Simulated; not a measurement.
One change: `B[C](=C)[SnH3]` becomes `BC(=C)[SiH2][SiH3]`.

PBE0-D4/def2-TZVP geometries, multiplicity 1. Each molecule was computed in one conformer, which needn't be the lowest.

Elements past krypton have def2 core potentials.

```tsv
property	`B[C](=C)[SnH3]`
HOMO–LUMO gap (PBE/def2-TZVPP) / eV	3.48
HOMO–LUMO gap (PBE0/def2-TZVPP) / eV	5.65
LUMO energy (ωB97M-V/def2-TZVPP) / eV	-0.24
HOMO–LUMO gap (ωB97M-V/def2-TZVPP) / eV	9.83
HOMO–LUMO gap (B3LYP/def2-TZVPP) / eV	5.27
size of the dipole moment (B3LYP/def2-TZVPP) / D	1.21
```

Task: What does the change do to each property? (An estimate is asked.)

Result: Computed: 
```tsv
property	`BC(=C)[SiH2][SiH3]`	shift
HOMO–LUMO gap (PBE/def2-TZVPP) / eV	3.48	0.00
HOMO–LUMO gap (PBE0/def2-TZVPP) / eV	5.50	-0.15
LUMO energy (ωB97M-V/def2-TZVPP) / eV	-0.32	-0.08
HOMO–LUMO gap (ωB97M-V/def2-TZVPP) / eV	9.52	-0.31
HOMO–LUMO gap (B3LYP/def2-TZVPP) / eV	5.11	-0.16
size of the dipole moment (B3LYP/def2-TZVPP) / D	1.31	0.10
```

With PBE0 the HOMO rises by 0.09 eV and the LUMO falls by 0.06 eV, so the gap narrows by about 0.15 eV. PBE moves the HOMO by -0.04 eV and ωB97M-V by 0.23 eV. Dipoles are sizes alone; their direction can turn.

B3LYP here is the variant with VWN-RPA as its local correlation; programs differ in this.

Wall-clock times of runs on species here (11 to 14 atoms): PBE0-D4/def2-TZVPP single point (2 runs), 2.7 to 5.5 s each; wB97M-V/def2-TZVPP single point (2 runs), 11 to 21 s each; PBE0-D4/def2-TZVP relaxation (2 runs), 22 to 49 s each. They ran on 4 threads of Arm Neoverse V1. The hosts were shared with other jobs. The program was a development build.
